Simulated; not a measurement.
The gradient vanishes at this geometry of SiHF.

```xyz
3

Si     0.0000     0.0000    -0.0044
H      0.0000     0.0000     1.6606
F      0.0000     0.0000    -1.6562
```
Charge 0, spin multiplicity 1.

### Question
Minimum or saddle, according to frozen-core CCSD(T)/def2-TZVP, restricted?

### Answer
Saddle of order 2, 1214i, 1214i cm⁻¹. Modes (cm⁻¹): 1214i, 1214i, 692, 1449. The lowest imaginary mode moves mainly H2. Stepping along it and relaxing lowers the energy by 72.1 kcal/mol: the bonds are kept, in a shape that is bent, 97° (that point against this one: H–Si 1.53 against 1.66 Å; sorted bond angles differing by up to 83°), and the point group is then Cs (minimum). The log notes that the restricted HF determinant, a minimum among restricted ones, is lowered by spin polarisation, as is common in HF with low-lying triplets, stretched bonds or diradicals.
